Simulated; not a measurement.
These are the eigenvalues of the occupied orbitals of an atom or ion with whole-number occupations (eV). All-electron calculation, non-relativistic Kohn-Sham, PBE, spin-polarised, spherical densities, point nucleus. Program: a radial shooting solver on a logarithmic mesh with Libxc functionals.

| orbital | eigenvalue |
|---|---|
| 1s up | -143051.6 |
| 1s down | -143051.4 |
| 2s up | -25840.16 |
| 2s down | -25840.05 |
| 2p up | -25146.80 |
| 2p down | -25146.60 |
| 3s up | -7031.429 |
| 3s down | -7031.320 |
| 3p up | -6679.133 |
| 3p down | -6678.986 |
| 3d up | -6020.530 |
| 3d down | -6020.382 |
| 4s up | -2083.333 |
| 4s down | -2083.117 |
| 4p up | -1910.937 |
| 4p down | -1910.704 |
| 4d up | -1586.970 |
| 4d down | -1586.736 |
| 4f up | -1130.813 |
| 4f down | -1130.601 |
| 5s up | -634.2281 |
| 5s down | -633.7786 |
| 5p up | -559.8185 |
| 5p down | -559.3366 |
| 5d up | -425.0370 |
| 5d down | -424.4372 |
| 5f up | -254.1803 |
| 5f down | -253.1029 |
| 6s up | -242.3115 |
| 6s down | -238.5918 |
| 6p up | -215.6076 |

Which element is it, and in what charge state? The configuration may be excited. Open shells, if any, are filled with parallel spins first.

Answer. Z = 109, meitnerium, charge +12: Mt12+ in [Hg] 5f14 6p3. The list shows which subshells hold electrons but not how many an open one holds; the 1s level, -5257.1 hartree, gives Z - s = 102.5 by -(Z - s)^2/2, which with screening narrows Z to a few neighbours, and the depths of the outer levels then fix element, charge and occupations together.

The calculation behind this took 0.24 s of wall time on one thread (processor not recorded).
